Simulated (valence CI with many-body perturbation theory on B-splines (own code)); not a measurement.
# Cn39+: E2, M1 decay

Level of theory: relativistic CI+MBPT: five valence electrons over a frozen Dirac-Fock core [Xe] 4f14, a basis of 7 s, 7 p, 8 d, 6 f, 4 g, 1 h functions for each j, with the one-electron correlation potential Σ1 (screened to all orders), the two-electron term Σ2, the three-electron term Σ3, Breit, model QED; selected single and double excitations, second order for the rest (own B-spline code, finite nucleus).

No measured spectrum was set against this ion. As an estimate, large intervals hold to a few tenths of a per cent, small ones and those within an open d or f shell to about a per cent. The list stops below the first excitations out of the core. Only levels of the ground parity were solved; by the run's estimate the other parity begins above the list, which can be wrong where configurations are misplaced. The start configuration was taken from a lighter ion of the sequence.

Lines 1 to 50 of 120 in falling wavelength, among levels below 1056600 cm⁻¹, chosen from the decays that carry over 1 % of a level's rate. Wavelengths and rates use the calculated energies. Electric multipoles are in the length gauge, E1 and E2 with the static RPA response of the core. Weak lines are less certain than strong ones. Lines between different terms over intervals too small for the method are left out, as are lines whose strength nearly cancels. The highest levels of a list are the least certain. Branching is blank where the lifetime is uncertain.

Levels are named by their leading jj configuration (3d3/2^4 stands for four electrons in 3d with j = 3/2), which in mixed levels can hold well under half, so a name can repeat and another be missing. Letters in brackets count levels of one name in rising energy.

| λ vac (nm) | Upper | Lower | Type | A (s⁻¹) | Branch % |
| --- | --- | --- | --- | --- | --- |
| 1314 | (5d3/2^3 5d5/2^2) J=11/2 | (5d3/2^3 5d5/2^2) J=7/2 [a] | E2 | 4.89e-07 |  |
| 850.7 | (5d3/2^3 5d5/2^2) J=9/2 | (5d3/2^3 5d5/2^2) J=11/2 | M1 | 1.12e+01 | 1.0 |
| 516.4 | (5d3/2^3 5d5/2^2) J=9/2 | (5d3/2^3 5d5/2^2) J=7/2 [a] | M1 | 5.88e+01 | 5.4 |
| 284.5 | (5d3/2^3 5d5/2^2) J=1/2 | (5d3/2^3 5d5/2^2) J=3/2 [a] | M1 | 7.39e+02 | 20.5 |
| 171.7 | (5d3/2^3 5d5/2^2) J=5/2 [b] | (5d3/2^3 5d5/2^2) J=5/2 [a] | M1 | 1.09e+03 | 8.4 |
| 122.1 | (5d3/2^3 5d5/2^2) J=3/2 [b] | (5d3/2^3 5d5/2^2) J=3/2 [a] | M1 | 8.15e+02 | 1.8 |
| 86.36 | (5d3/2^3 5d5/2^2) J=3/2 [b] | (5d3/2^3 5d5/2^2) J=5/2 [a] | M1 | 5.78e+02 | 1.3 |
| 47.90 | (5d3/2 5d5/2^4) J=3/2 [a] | (5d3/2^2 5d5/2^3) J=5/2 [d] | M1 | 1.67e+04 | 1.1 |
| 42.78 | (5d3/2^2 5d5/2^3) J=1/2 [a] | (5d3/2^3 5d5/2^2) J=3/2 [b] | M1 | 6.56e+04 | 7.1 |
| 41.62 | (5d3/2^2 5d5/2^3) J=3/2 [a] | (5d3/2^3 5d5/2^2) J=3/2 [b] | M1 | 3.34e+04 | 2.8 |
| 41.32 | (5d3/2^2 5d5/2^3) J=5/2 [b] | (5d3/2^3 5d5/2^2) J=3/2 [b] | M1 | 3.29e+04 | 4.8 |
| 38.76 | (5d3/2 5d5/2^4) J=11/2 | (5d3/2^2 5d5/2^3) J=9/2 [c] | M1 | 1.27e+04 | 1.3 |
| 37.53 | (5d3/2^2 5d5/2^3) J=5/2 [c] | (5d3/2^3 5d5/2^2) J=3/2 [b] | M1 | 1.79e+05 | 21.8 |
| 36.75 | (5d3/2^2 5d5/2^3) J=9/2 [a] | (5d3/2^3 5d5/2^2) J=7/2 [b] | M1 | 6.92e+04 | 13.9 |
| 36.43 | (5d3/2^2 5d5/2^3) J=7/2 [a] | (5d3/2^3 5d5/2^2) J=5/2 [b] | M1 | 1.20e+05 | 16.1 |
| 36.40 | (5d3/2^2 5d5/2^3) J=5/2 [a] | (5d3/2^3 5d5/2^2) J=3/2 [a] | M1 | 3.67e+04 | 2.9 |
| 35.86 | (5d3/2^2 5d5/2^3) J=5/2 [a] | (5d3/2^3 5d5/2^2) J=7/2 [a] | M1 | 7.62e+04 | 6.0 |
| 35.67 | (5d3/2 5d5/2^4) J=3/2 [a] | (5d3/2^2 5d5/2^3) J=1/2 [b] | M1 | 3.73e+04 | 2.4 |
| 35.65 | (5d3/2^2 5d5/2^3) J=1/2 [a] | (5d3/2^3 5d5/2^2) J=1/2 | M1 | 2.30e+05 | 24.8 |
| 35.43 | (5d3/2^3 5d5/2^2) J=5/2 [a] | (5d3/2^4 5d5/2) J=5/2 | M1 | 6.70e+05 | 100.0 |
| 35.38 | (5d3/2^2 5d5/2^3) J=1/2 [b] | (5d3/2^3 5d5/2^2) J=3/2 [b] | M1 | 2.57e+04 | 4.5 |
| 35.26 | (5d3/2^2 5d5/2^3) J=7/2 [a] | (5d3/2^3 5d5/2^2) J=9/2 | M1 | 1.64e+05 | 22.2 |
| 34.84 | (5d3/2^2 5d5/2^3) J=3/2 [a] | (5d3/2^3 5d5/2^2) J=1/2 | M1 | 6.34e+04 | 5.4 |
| 34.66 | (5d3/2^2 5d5/2^3) J=11/2 | (5d3/2^3 5d5/2^2) J=9/2 | M1 | 7.26e+04 | 14.6 |
| 34.59 | (5d3/2^2 5d5/2^3) J=5/2 [b] | (5d3/2^3 5d5/2^2) J=7/2 [b] | M1 | 7.47e+04 | 10.9 |
| 34.42 | (5d3/2 5d5/2^4) J=7/2 [b] | (5d3/2^2 5d5/2^3) J=9/2 [c] | M1 | 1.68e+05 | 18.4 |
| 34.34 | (5d3/2 5d5/2^4) J=7/2 [a] | (5d3/2^2 5d5/2^3) J=5/2 [c] | M1 | 1.27e+05 | 10.0 |
| 34.28 | (5d3/2^2 5d5/2^3) J=9/2 [a] | (5d3/2^3 5d5/2^2) J=9/2 | M1 | 6.72e+03 | 1.4 |
| 34.23 | (5d3/2 5d5/2^4) J=5/2 [a] | (5d3/2^2 5d5/2^3) J=3/2 [a] | M1 | 1.45e+05 | 7.9 |
| 34.10 | (5d3/2 5d5/2^4) J=9/2 | (5d3/2^2 5d5/2^3) J=7/2 [c] | M1 | 9.60e+04 | 10.6 |
| 33.72 | (5d3/2 5d5/2^4) J=3/2 [a] | (5d3/2^2 5d5/2^3) J=5/2 [c] | M1 | 1.33e+05 | 8.5 |
| 33.58 | (5d3/2^2 5d5/2^3) J=3/2 [a] | (5d3/2^3 5d5/2^2) J=5/2 [b] | M1 | 2.04e+05 | 17.2 |
| 33.49 | (5d3/2 5d5/2^4) J=7/2 [a] | (5d3/2^2 5d5/2^3) J=9/2 [b] | M1 | 1.11e+05 | 8.7 |
| 33.38 | (5d3/2^2 5d5/2^3) J=5/2 [b] | (5d3/2^3 5d5/2^2) J=5/2 [b] | M1 | 2.40e+05 | 35.1 |
| 33.30 | (5d3/2^2 5d5/2^3) J=11/2 | (5d3/2^3 5d5/2^2) J=11/2 | M1 | 4.23e+05 | 85.2 |
| 33.00 | (5d3/2^2 5d5/2^3) J=7/2 [a] | (5d3/2^3 5d5/2^2) J=7/2 [a] | M1 | 2.67e+05 | 36.1 |
| 32.95 | (5d3/2^2 5d5/2^3) J=9/2 [a] | (5d3/2^3 5d5/2^2) J=11/2 | M1 | 1.63e+05 | 32.8 |
| 32.88 | (5d3/2 5d5/2^4) J=5/2 [b] | (5d3/2^2 5d5/2^3) J=7/2 [c] | M1 | 6.81e+04 | 6.9 |
| 32.67 | (5d3/2^2 5d5/2^3) J=9/2 [b] | (5d3/2^3 5d5/2^2) J=7/2 [b] | M1 | 6.99e+04 | 9.3 |
| 32.63 | (5d3/2 5d5/2^4) J=11/2 | (5d3/2^2 5d5/2^3) J=9/2 [b] | M1 | 9.60e+04 | 9.9 |
| 32.40 | (5d3/2^2 5d5/2^3) J=5/2 [a] | (5d3/2^3 5d5/2^2) J=5/2 [a] | M1 | 1.15e+06 | 90.7 |
| 32.18 | (5d3/2^2 5d5/2^3) J=7/2 [b] | (5d3/2^3 5d5/2^2) J=7/2 [b] | M1 | 8.19e+04 | 33.7 |
| 32.15 | (5d3/2^2 5d5/2^3) J=9/2 [a] | (5d3/2^3 5d5/2^2) J=7/2 [a] | M1 | 2.55e+05 | 51.4 |
| 32.05 | (5d3/2^3 5d5/2^2) J=7/2 [a] | (5d3/2^4 5d5/2) J=5/2 | M1 | 3.04e+05 | 99.5 |
| 31.90 | (5d3/2^2 5d5/2^3) J=3/2 [b] | (5d3/2^3 5d5/2^2) J=1/2 | M1 | 3.91e+04 | 12.2 |
| 31.89 | (5d3/2^2 5d5/2^3) J=5/2 [c] | (5d3/2^3 5d5/2^2) J=7/2 [b] | M1 | 2.39e+05 | 29.1 |
| 31.70 | (5d3/2 5d5/2^4) J=5/2 [a] | (5d3/2^2 5d5/2^3) J=7/2 [a] | M1 | 2.95e+05 | 16.2 |
| 31.69 | (5d3/2 5d5/2^4) J=7/2 [a] | (5d3/2^2 5d5/2^3) J=5/2 [b] | M1 | 2.01e+05 | 15.8 |
| 31.68 | (5d3/2^2 5d5/2^3) J=1/2 [a] | (5d3/2^3 5d5/2^2) J=3/2 [a] | M1 | 6.31e+05 | 68.0 |
| 31.68 | (5d3/2 5d5/2^4) J=9/2 | (5d3/2^2 5d5/2^3) J=7/2 [b] | M1 | 1.18e+05 | 13.0 |

Run time: the run behind this needed 4.3 min of wall time on one thread of Arm Neoverse V2. The host was shared with other jobs.
